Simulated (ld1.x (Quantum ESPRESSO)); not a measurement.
# Logarithmic derivatives: scandium (Sc), ultrasoft

| Item | Value |
| --- | --- |
| Element | scandium (Sc) |
| Generator | ld1.x (Quantum ESPRESSO) 7.5 |
| Type | ultrasoft |
| Functional | PBE |
| Relativity | scalar-relativistic |
| Frozen core | [Ar] |
| Valence charge | 3 |
| Reference configuration | 3d1 4s0 4p0 (charge +2) |
| Partial waves | 4s (bound, empty): rcut 1.75, rcutus 2.40 bohr; 4s channel at -0.6 Ry: rcut 1.75, rcutus 2.40 bohr; 4p (bound, empty): rcut 2.45, rcutus 2.90 bohr; 4p channel at 0.9 Ry: rcut 2.45, rcutus 2.90 bohr; 3d (bound): rcut 2.35, rcutus 2.50 bohr; 3d channel at 0.4 Ry: rcut 2.35, rcutus 2.50 bohr |
| Local potential | all-electron potential smoothed inside 1.80 bohr (lloc = -1) |
| Core correction | Bessel-smoothed model core inside 1.75 bohr |
| Augmentation charge | PSQ, radius 1.90 bohr |

The phase is arctan(r·u′/u) with u = r·R(r), unwrapped; energies in Ry, scanned from -3 to 5 Ry. A pole is an energy at which the radial function vanishes at the test radius. The pseudo phase is shifted by a multiple of π to meet the all-electron one at the reference energy, and phase errors are pseudo minus all-electron; the curves can meet again beyond the range given. Levels narrower than the energy grid can be missing from the lists of poles.

```
channel  radius (bohr)  reference energy (Ry)  poles, all-electron  poles, pseudo  unbroken range about the reference energy with phases within 0.05 rad  phase error 1 Ry above the reference energy (rad)
      s           3.16                  -1.17                 0.10           0.09                                                              below 2.2                                             -0.002
      p           3.16                  -0.86                 0.83     0.83, 1.53                                                              below 1.4                                             -0.001
      d           3.16                  -1.32          -1.18, 2.02    -1.18, 1.91                                                              below 2.6                                             -0.002
```

The ghost test of this file was not conclusive. Its overlap operator is not positive definite in a basis up to 400 Ry (lowest eigenvalue s -0.17), so the file is unfit for use: the generalised eigenproblem breaks down once the basis is large enough, and its test numbers describe a broken file.

Phases in the s channel:

```csv
E (Ry),all-electron,pseudo
-3.00,1.300,1.297
-2.52,1.236,1.233
-2.04,1.101,1.098
-1.56,0.653,0.649
-1.08,-0.828,-0.829
-0.60,-1.368,-1.368
-0.12,-1.527,-1.529
0.36,-1.612,-1.616
0.84,-1.680,-1.687
1.32,-1.756,-1.768
1.80,-1.876,-1.899
2.28,-2.173,-2.234
2.76,-3.345,-3.437
3.24,-4.255,-4.250
3.72,-4.482,-4.467
4.20,-4.577,-4.561
4.68,-4.631,-4.614
```

Time and hardware: the calculation behind this took 1.1 s of wall time on one thread (processor not recorded).
